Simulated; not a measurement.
Relaxation path of K(OH) (multiplicity 3). Calculation: PBE0/def2-TZVP, unrestricted.

```xyz
3

K     -1.2051    -0.7114    -1.0037
O      0.4307    -0.0416     0.3292
H      0.7744     0.7529     0.6746
```
Charge 0, spin multiplicity 3.

Energy above the end point at the optimiser's evaluations (trial steps that it rejected included):

```
evaluation | kcal/mol
        1 | ############################## 12.60
        2 | ####### 2.79
        3 | ## 0.87
        4 | # 0.27
        5 | ##### 2.10
        6 |  0.02
        7 |  0.02
        8 |  0.02
        9 |  0.00
       10 |  0.00
       11 |  0.00
```

Distances along the way (Å):

| evaluation | K1–O2 | O2–H3 |
|---|---|---|
| 1 | 2.21 | 0.93 |
| 3 | 2.63 | 0.97 |
| 5 | 3.06 | 0.92 |
| 7 | 2.87 | 0.98 |
| 9 | 2.88 | 0.98 |
| 11 | 2.89 | 0.98 |

Outcome: the intended bonds are there; minimum (Cs). At this level the state lies 71.8 kcal/mol above the end found at multiplicity 1. <S²> = 2.00.
